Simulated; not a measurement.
Species: neutral bromine. Configuration: [Ar] 3d9.75 4s2 4p5 5p0.25 (fractional occupations, a model configuration).

Method: Dirac Kohn-Sham, exchange-only LDA, spin-unpolarised, spherical densities, point nucleus; open shells fill j = l - 1/2 first; computed with a radial shooting solver on a logarithmic mesh with Libxc functionals.

Energy parts (eV):
total: -70736.399
kinetic: 72574.877
electron-nucleus: -170937.160
Hartree: 29949.854
exchange: -2323.969

Orbitals (lengths in bohr, moments of r in powers of bohr; <r^-3> diverges for s and p1/2):
orbital,occ.,eigenvalue (eV),<r>,<r^-3>
1s1/2,2,-13294.46,0.04280,-
2s1/2,2,-1733.903,0.1896,-
2p1/2,2,-1563.215,0.1629,-
2p3/2,4,-1515.820,0.1668,1296
3s1/2,2,-240.5871,0.5515,-
3p1/2,2,-181.2395,0.5564,-
3p3/2,4,-174.3603,0.5669,189.8
3d3/2,4,-71.0469,0.5843,24.11
3d5/2,5.75,-69.9475,0.5884,23.32
4s1/2,2,-21.4371,1.648,-
4p1/2,2,-9.1921,2.022,-
4p3/2,3,-8.6519,2.070,14.88
5p1/2,0.25,-0.2586,14.93,-
5p3/2,0,-0.2548,15.09,0.1037

The highest occupied level is 5p1/2 at -0.259 eV. Summed over all electrons, <r^2> = 103.4 bohr^2, which gives a Langevin (diamagnetic) susceptibility term of -81.9 x 10^-6 cm^3/mol.

The calculation behind this took 0.14 s on one thread (processor not recorded).
